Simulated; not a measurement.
All-electron atom: Ac56+ in [Ar] 3d10 4s2 4p3.

Method: Dirac Kohn-Sham, LB94 model potential, spin-unpolarised, spherical densities, finite nucleus; open shells fill j = l - 1/2 first; Fermi nuclear charge, rms radius 5.6697 fm; computed with a radial shooting solver on a logarithmic mesh with Libxc functionals.

Energy parts (hartree):
part                   energy
kinetic            28546.6640
electron-nucleus  -55589.2330
Hartree             4080.7819
(The LB94 potential has no energy functional, so no total or exchange-correlation energy is given.)

Orbitals (lengths in bohr, moments of r in powers of bohr; <r^-3> diverges for s and p1/2):
orbital	occ.	eigenvalue (hartree)	<r^-3>	small-component weight
1s1/2	2	-4053.976	-	1.18e-01
2s1/2	2	-843.9398	-	2.77e-02
2p1/2	2	-818.7802	-	2.79e-02
2p3/2	4	-698.1092	31630	2.39e-02
3s1/2	2	-293.4727	-	9.73e-03
3p1/2	2	-282.1224	-	9.70e-03
3p3/2	4	-253.6065	8047	8.59e-03
3d3/2	4	-235.6022	1435	8.44e-03
3d5/2	6	-229.6149	1126	8.16e-03
4s1/2	2	-142.9837	-	4.43e-03
4p1/2	2	-138.0201	-	4.37e-03
4p3/2	1	-128.2141	2864	4.00e-03

The highest occupied level is 4p3/2 at -3488.9 eV. Summed over all electrons, <r^2> = 1.003 bohr^2, which gives a Langevin (diamagnetic) susceptibility term of -0.794 x 10^-6 cm^3/mol. For comparison, the ionisation energy in NIST's Atomic Spectra Database is 3479 eV (theoretical). In exact Kohn-Sham theory the highest level is minus the ionisation energy, but local and semilocal functionals leave it too shallow, through self-interaction and a potential that decays too fast; potentials with the right tail come closer. The density falls to 0.001 e/bohr^3 at r = 0.79 bohr.

Beside tabulated values, note that spin-unpolarised runs miss the spin-polarisation part of the exchange energy of open shells.

Time and hardware: the calculation behind this took 0.08 s of wall time on one thread (processor not recorded).
